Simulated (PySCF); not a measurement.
B(Cl)3(NH3) (BCl3H3N), SMILES ClB(Cl)Cl.N (of its parts, which are bonded in the computed structure), neutral, multiplicity 1. Atoms are numbered in the order given.

```xyz
8

B      0.0000     0.0000    -0.0985
Cl    -1.5313    -0.8841     0.3670
Cl     0.0000     1.7682     0.3670
Cl     1.5313    -0.8841     0.3670
N      0.0000     0.0000    -1.7179
H      0.8329     0.4809    -2.0673
H     -0.8329     0.4809    -2.0673
H      0.0000    -0.9617    -2.0673
```

Geometry optimised at PBE0-D3(BJ)/def2-SVP. The structure was generated by enumeration; whether it is a known compound was not checked.

All values below come from PBE/pcSseg-1 (PySCF).

GIAO shieldings, no solvent; atoms alike by connectivity are averaged. δ = σ(ref) − σ: ¹¹B against BF3 (σ = 83.9 ppm); ³⁵Cl against HCl (σ = 936.5 ppm); ¹⁵N against NH3 (σ = 267.0 ppm); ¹H against TMS (σ = 31.49 ppm), references at their B3LYP-D3(BJ)/def2-TZVP geometries, non-relativistic (without spin–orbit terms, shifts of atoms bonded to Cl or Br come out too high).

Computed chemical shifts:
```json
[
 {"nucleus": "¹¹B", "atoms": "B1", "count": "1", "δ (ppm)": "-6.0"},
 {"nucleus": "³⁵Cl", "atoms": "Cl2, Cl3, Cl4", "count": "3", "δ (ppm)": "121.9"},
 {"nucleus": "¹⁵N", "atoms": "N5", "count": "1", "δ (ppm)": "94.7"},
 {"nucleus": "¹H", "atoms": "H6, H7, H8", "count": "3", "δ (ppm)": "3.27"}
]
```
